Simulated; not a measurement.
Ta I, configuration [Xe] 4f14 5d3 6s1.5 7s0.5 (fractional occupations, a model configuration).

All-electron calculation, Dirac Kohn-Sham, PBE, spin-unpolarised, spherical densities, finite nucleus; open shells fill j = l - 1/2 first; Fermi nuclear charge, rms radius 5.3507 fm. Program: a radial shooting solver on a logarithmic mesh with Libxc functionals.

Energy parts (hartree):
| part | energy |
|---|---|
| total | -15623.5377 |
| kinetic | 17531.0070 |
| electron-nucleus | -38956.3082 |
| Hartree | 6119.0202 |
| exchange-correlation | -317.2567 |

Orbitals (lengths in bohr, moments of r in powers of bohr; <r^-3> diverges for s and p1/2):
[
 {"orbital": "1s1/2", "occ.": "2", "eigenvalue (hartree)": "-2471.600", "<r^-3>": "-", "small-component weight": "7.56e-02"},
 {"orbital": "2s1/2", "occ.": "2", "eigenvalue (hartree)": "-424.4319", "<r^-3>": "-", "small-component weight": "1.71e-02"},
 {"orbital": "2p1/2", "occ.": "2", "eigenvalue (hartree)": "-405.7053", "<r^-3>": "-", "small-component weight": "1.72e-02"},
 {"orbital": "2p3/2", "occ.": "4", "eigenvalue (hartree)": "-359.0287", "<r^-3>": "15570", "small-component weight": "1.55e-02"},
 {"orbital": "3s1/2", "occ.": "2", "eigenvalue (hartree)": "-97.26877", "<r^-3>": "-", "small-component weight": "5.61e-03"},
 {"orbital": "3p1/2", "occ.": "2", "eigenvalue (hartree)": "-88.92835", "<r^-3>": "-", "small-component weight": "5.55e-03"},
 {"orbital": "3p3/2", "occ.": "4", "eigenvalue (hartree)": "-78.87979", "<r^-3>": "3502", "small-component weight": "5.09e-03"},
 {"orbital": "3d3/2", "occ.": "4", "eigenvalue (hartree)": "-64.77047", "<r^-3>": "604.1", "small-component weight": "4.97e-03"},
 {"orbital": "3d5/2", "occ.": "6", "eigenvalue (hartree)": "-62.58169", "<r^-3>": "516.3", "small-component weight": "4.84e-03"},
 {"orbital": "4s1/2", "occ.": "2", "eigenvalue (hartree)": "-19.87492", "<r^-3>": "-", "small-component weight": "1.84e-03"},
 {"orbital": "4p1/2", "occ.": "2", "eigenvalue (hartree)": "-16.43334", "<r^-3>": "-", "small-component weight": "1.75e-03"},
 {"orbital": "4p3/2", "occ.": "4", "eigenvalue (hartree)": "-14.11977", "<r^-3>": "806.7", "small-component weight": "1.57e-03"},
 {"orbital": "4d3/2", "occ.": "4", "eigenvalue (hartree)": "-8.45889", "<r^-3>": "121.3", "small-component weight": "1.38e-03"},
 {"orbital": "4d5/2", "occ.": "6", "eigenvalue (hartree)": "-8.03385", "<r^-3>": "101.5", "small-component weight": "1.33e-03"},
 {"orbital": "5s1/2", "occ.": "2", "eigenvalue (hartree)": "-2.73359", "<r^-3>": "-", "small-component weight": "3.97e-04"},
 {"orbital": "5p1/2", "occ.": "2", "eigenvalue (hartree)": "-1.73836", "<r^-3>": "-", "small-component weight": "3.22e-04"},
 {"orbital": "5p3/2", "occ.": "4", "eigenvalue (hartree)": "-1.41793", "<r^-3>": "109.2", "small-component weight": "2.74e-04"},
 {"orbital": "4f5/2", "occ.": "6", "eigenvalue (hartree)": "-1.00289", "<r^-3>": "17.76", "small-component weight": "9.12e-04"},
 {"orbital": "4f7/2", "occ.": "8", "eigenvalue (hartree)": "-0.93007", "<r^-3>": "16.91", "small-component weight": "8.91e-04"},
 {"orbital": "6s1/2", "occ.": "1.5", "eigenvalue (hartree)": "-0.25336", "<r^-3>": "-", "small-component weight": "4.69e-05"},
 {"orbital": "5d3/2", "occ.": "3", "eigenvalue (hartree)": "-0.20591", "<r^-3>": "6.573", "small-component weight": "1.10e-04"},
 {"orbital": "5d5/2", "occ.": "0", "eigenvalue (hartree)": "-0.18394", "<r^-3>": "5.217", "small-component weight": "1.01e-04"},
 {"orbital": "7s1/2", "occ.": "0.5", "eigenvalue (hartree)": "-0.03592", "<r^-3>": "-", "small-component weight": "4.19e-06"}
]

The highest occupied level is 7s1/2 at -0.977 eV. The configuration is held as typed, so some empty levels lie below it. The electron density at the nucleus is 1.313e+06 e/bohr^3.

The calculation behind this took 0.27 s on one thread (processor not recorded).
